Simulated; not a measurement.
Reactions of `[CH3][SnH]([CH3])[SiH3]`.

Isolated molecules relaxed with PBE0-D4/def2-TZVP; ΔE leaves out vibrations. CCSD(T)/CBS is the MP2 limit (def2-TZVPP, def2-QZVPP) plus CCSD(T) − MP2 in def2-TZVPP, frozen cores. This one scheme is used for every species. Double bonds are as drawn, so ΔE can hold a change between cis and trans. DFT in def2-TZVPP. def2 core potentials past Kr. For Br, Sn outer-core shells are correlated without core-valence functions, which leaves a few kJ/mol of doubt a bond. Scalar relativity is left out up to krypton. Each species was taken in one conformer, which may not be the lowest.

| reaction | PBE0-D4 (kJ/mol) | ωB97M-V (kJ/mol) | ωB97X-V (kJ/mol) | CCSD(T)/CBS(def2) (kJ/mol) |
| --- | --- | --- | --- | --- |
| `[CH3][SnH]([CH3])[SiH3]` + `O/C=[CH]\[AlH2]` → `[CH3][SnH2][CH3]` + `O/C=[C](\[AlH2])[SiH3]` | 18 | 10 | 12 | 15 |
| `[CH3][SnH]([CH3])[SiH3]` + `CC(Cl)Br` → `[CH3][SnH]([SiH3])[Cl]` + `CC(C)Br` | -155 | -156 | -158 | -154 |
| `[CH3][SnH]([CH3])[SiH3]` + `NCS` → `NCS[SiH3]` + `[CH3][SnH2][CH3]` | -24 | -29 | -28 | -25 |
| `[CH3][SnH]([CH3])[SiH3]` + `O[SiH]1[SiH2][SiH2]1` → `O[Si]1([SiH3])[SiH2][SiH2]1` + `[CH3][SnH2][CH3]` | 6 | 10 | 9 | 12 |
| `[CH3][SnH]([CH3])[SiH3]` + `O[SiH]1BC1` → `[SiH3][SiH]1BC1` + `[CH3][SnH]([CH3])[OH]` | 68 | 75 | 66 | 68 |
| `[CH3][SnH]([CH3])[SiH3]` + `CB(F)C=O` → `O=CB(F)[SiH3]` + `[CH3][SnH]([CH3])[CH3]` | 84 | 80 | 76 | 74 |
| `[CH3][SnH]([CH3])[SiH3]` + `C#CCO` → `C#CC[SiH3]` + `[CH3][SnH]([CH3])[OH]` | -80 | -93 | -91 | -97 |
| `[CH3][SnH]([CH3])[SiH3]` + `O=C1C[SiH]1O` → `O=C1C[SiH]1[SiH3]` + `[CH3][SnH]([CH3])[OH]` | 75 | 81 | 73 | 73 |
| `[CH3][SnH]([CH3])[SiH3]` + `BCB(B)F` → `[BH2][SnH]([CH3])[SiH3]` + `BCB(C)F` | -46 | -46 | -42 | -43 |
| `[CH3][SnH]([CH3])[SiH3]` + `NB[SiH2]Cl` → `[CH3][SnH]([SiH3])[Cl]` + `C[SiH2]BN` | -22 | -21 | -22 | -17 |

Largest T1 diagnostic: 0.017, for `O=C1C[SiH]1[SiH3]`.

Wall-clock times of runs on species here (8 to 14 atoms): PBE0-D4/def2-TZVPP single point (26 runs), 1.1 to 6 s each on 2 to 4 threads, plus one NVIDIA H100 GPU for one of the runs; PBE0-D4/def2-TZVP vibrational analysis (21 runs), 42 s to 3.7 min each on 2 to 4 threads. They ran on various AMD EPYC, Arm Neoverse and Intel Xeon processors (where recorded). Some hosts and some GPUs were shared with other jobs. The program was a development build.
